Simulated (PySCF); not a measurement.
Isomers of C3H12AsGa, mass 191.941 u with the commonest isotopes. Level of theory: PBE0-D3(BJ)/def2-SVP geometry optimisation, gas phase (PySCF 2.14.0). One conformer each, none proved a minimum here; rigid rotors.

Task: Order these by out-of-plane moment Σ m c² = (Ia + Ib − Ic)/2, smallest first.
A. Ga(AsMe3)H3 (`[H][Ga]([H])([H])<-[As](C)(C)C`)
B. `[CH3:1][CH:2]([CH3:3])[GaH2-:4][AsH3+:5]` with C1–C2–Ga4–As5 -64°
C. `[CH3:1][CH2:2][CH2:3][AsH2+:4][GaH3-:5]` with C1–C2–C3–As4 180°, C2–C3–As4–Ga5 -178°
D. `[CH3][Ga]([CH3])([CH3])<-[AsH3]` (Ga(AsH3)Me3)

Result: C (11.02 u·Å²), B (61.08 u·Å²), A (80.75 u·Å²), D (100.50 u·Å²).

Task: Order these by dipole moment, smallest first.
A. Ga(AsH3)Me3, `[CH3][Ga]([CH3])([CH3])<-[AsH3]`
B. `[H][Ga]([H])([H])<-[As](C)(C)C` (Ga(AsMe3)H3)
C. `[CH3:1][CH2:2][CH2:3][AsH2+:4][GaH3-:5]` with C1–C2–C3–As4 180°, C2–C3–As4–Ga5 -178°
D. `[CH3:1][CH:2]([CH3:3])[GaH2-:4][AsH3+:5]` with C1–C2–Ga4–As5 -64°

Result: A (2.78 D), D (3.17 D), C (5.02 D), B (5.61 D).

Task: Order these by rotational constant A, largest first.
A. `[CH3:1][CH:2]([CH3:3])[GaH2-:4][AsH3+:5]` with C1–C2–Ga4–As5 -64°
B. `[CH3:1][CH2:2][CH2:3][AsH2+:4][GaH3-:5]` with C1–C2–C3–As4 180°, C2–C3–As4–Ga5 -178°
C. Ga(AsH3)Me3 (`[CH3][Ga]([CH3])([CH3])<-[AsH3]`)
D. `[H][Ga]([H])([H])<-[As](C)(C)C` (Ga(AsMe3)H3)

Result: B (5676 MHz), D (3129 MHz), C (2509 MHz), A (2313 MHz).

| SMILES | point group | Ia (u·Å²) | Ib (u·Å²) | Ic (u·Å²) | κ | μa (D) | μb (D) | μc (D) |
| --- | --- | --- | --- | --- | --- | --- | --- | --- |
| CCC[AsH2+][GaH3-] | – | 89.04 | 802.69 | 869.70 | -0.98 | 4.91 | 1.05 | 0.01 |
| [CH3][Ga]([CH3])([CH3])<-[AsH3] | near C3v | 201.45 | 493.62 | 494.06 | -1.00 | 2.78 | 0.00 | 0.00 |
| C[CH](C)[GaH2-][AsH3+] | – | 218.52 | 458.91 | 555.26 | -0.73 | 2.51 | 1.93 | 0.00 |
| [H][Ga]([H])([H])<-[As](C)(C)C | C3 | 161.54 | 482.31 | 482.35 | -1.00 | 5.61 | 0.01 | 0.00 |

Cost: 4 timed runs behind this (PBE0-D3(BJ)/def2-SVP geometry optimisation; inputs of 17 atoms) needed 82 s to 5.9 min of wall time each, on one thread of AMD EPYC 9B45 or Intel Xeon at 2.5 GHz (where recorded). Some hosts were shared, so the times are rough.
